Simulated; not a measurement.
Reactions of CH7BN2O, SMILES `CNB(N)O`.

Program: an electronic-structure code. Geometries: PBE0-D4/def2-TZVP. ΔE: electronic, gas phase. CBS: MP2 limit from def2 TZ/QZ plus the TZ coupled-cluster correction, frozen cores. This one scheme is used for every species. Functionals use def2-TZVPP. B3LYP here is the variant with VWN-RPA as its local correlation; programs differ in this. Elements past krypton have def2 core potentials. For Ga, Te outer-core shells are correlated without core-valence functions, which leaves a few kJ/mol of doubt a bond. Scalar relativity is left out up to krypton. One conformer a species, not always the lowest.

```tsv
reaction	B2PLYP (kJ/mol)	B3LYP-D4 (kJ/mol)	MP2/CBS(def2) (kJ/mol)	CCSD(T)/CBS(def2) (kJ/mol)
`CNB(N)O` + `C[O][GaH][CH3]` → `COB(N)O` + `C[NH][GaH][CH3]`	-21	-20	-24	-25
`CNB(N)O` + `C#N` → `N#CB(N)O` + CH₃NH₂	18	19	23	23
`CNB(N)O` + `[NH2][GaH][NH2]` → `CNBN` + `[NH2][Ga]([NH2])[OH]`	43	48	41	44
`CNB(N)O` + `FC(F)(F)[TeH]` → `NB(O)[TeH]` + `CNC(F)(F)F`	-7	-1	-13	-10
`CNB(N)O` + `[AlH]1[SiH2][S]1` → `CNBO` + `[NH2][Al]1[SiH2][S]1`	-19	-15	-19	-16
```

Largest T1 diagnostic: 0.015, for `[AlH]1[SiH2][S]1`.

Wall-clock times of runs on species here (3 to 12 atoms): PBE0-D4/def2-TZVPP single point (16 runs), 0.3 to 4.1 s each; PBE0-D4/def2-TZVP vibrational analysis (15 runs), 3.6 s to 2.9 min each. They ran on 2 to 4 threads of various AMD EPYC, Arm Neoverse and Intel Xeon processors (where recorded). Some hosts were shared with other jobs. The program was a development build.
